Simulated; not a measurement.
Species: Se I. Configuration: [Ar] 3d10 4s1 4p4 5s1 (not the ground configuration).

All-electron calculation, scalar-relativistic Kohn-Sham, PBE, spin-unpolarised, spherical densities, finite nucleus; Fermi nuclear charge, rms radius 4.14 fm. Program: a radial shooting solver on a logarithmic mesh with Libxc functionals.

Energy parts (eV):
| part | energy |
|---|---|
| total | -66103.558 |
| kinetic | 67453.117 |
| electron-nucleus | -159148.738 |
| Hartree | 27974.157 |
| exchange-correlation | -2382.094 |

Orbitals (lengths in bohr, moments of r in powers of bohr; <r^-3> diverges for s and p1/2; r(max) is where P^2 peaks):
orbital,occ.,eigenvalue (eV),r(max),<r^-3>
1s,2,-12512.08,0.02880,-
2s,2,-1614.201,0.1645,-
2p,6,-1420.643,0.1317,1227
3s,2,-220.5124,0.5023,-
3p,6,-159.9734,0.5004,174.0
3d,10,-60.0669,0.4528,19.99
4s,1,-22.6167,1.488,-
4p,4,-11.0674,1.740,13.39
5s,1,-2.0438,4.956,-
5p,0,-0.7475,6.786,0.7256

The highest occupied level is 5s at -2.044 eV. Summed over all electrons, <r^2> = 71.30 bohr^2, which gives a Langevin (diamagnetic) susceptibility term of -56.5 x 10^-6 cm^3/mol. The density falls to 0.001 e/bohr^3 at r = 4.69 bohr.

Cost: the calculation behind this took 0.11 s on one thread (processor not recorded).
